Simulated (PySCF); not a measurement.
CH₄BrClOSi (SMILES C[Si](O)(Cl)Br), singlet, geometry from GFN2-xTB.

PySCF was given this input:
```python
from pyscf import gto, scf, dft

mol = gto.M(
    atom='''
C     2.03654859    0.08178613   -1.04122058
Si    0.18872372    0.02733355   -0.67743458
O    -0.43724090   -1.11496405   -1.63081055
Cl   -0.75124999    1.80033225   -0.94794852
Br   -0.12831968   -0.61309967    1.42565101
H     2.49088733   -0.89108728   -0.87820582
H     2.54537623    0.79855298   -0.40238364
H     2.21890782    0.36496051   -2.07329774
H    -1.35622947   -1.37326006   -1.65088151
''',
    basis='def2-svpd',
    verbose=4,
    max_memory=1800,
)

mf = dft.RKS(mol)
mf.xc = 'r2scan'
mf = mf.density_fit(auxbasis='def2-universal-jkfit')
mf.kernel()
```

Question: Give the nuclear repulsion energy at the level DF-R2SCAN/def2-SVPD run with PySCF.

Answer: 522.5351 Eh

Question: Predict the number of basis functions from DF-R2SCAN/def2-SVPD.

Answer: 167

Question: What is the computed total energy (DF-R2SCAN/def2-SVPD)?

Answer: -3439.0160 Eh

Question: Give the HOMO energy at the level DF-R2SCAN/def2-SVPD.

Answer: -7.51 eV
